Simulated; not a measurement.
BeCl (SMILES [Be+][Cl]), charge +1, singlet (typed; the unrestricted solution is spin-contaminated), at a GFN2-xTB geometry (such geometries of metal compounds can be far from the true shape), with bond 2-1 at 2.2 times its length.

Input for the program:
Input:
```yaml
crystal:
  periodic: [false, false, false]
  atoms:
    - {symbol: Be, position_ang: [-0.00000000, -0.00000000, -1.34550453]}
    - {symbol: Cl, position_ang: [0.00000000, 0.00000000, 2.31110190]}
basis:
  gaussian:
    orbitals: 6-311G__.json
hamiltonian:
  xc: b3lyp
total_charge: 1
scf: {lower_state_search: standard}
magnetization: {spin_polarized: true}
```
The basis file holds 6-311G** in the JSON format of the Basis Set Exchange.

**Question.** What does this run give for the total energy and <S^2>?

**Answer.** 
```json
{
  "total_energy": "-474.5109 Eh",
  "<S^2>": "1.003"
}
```
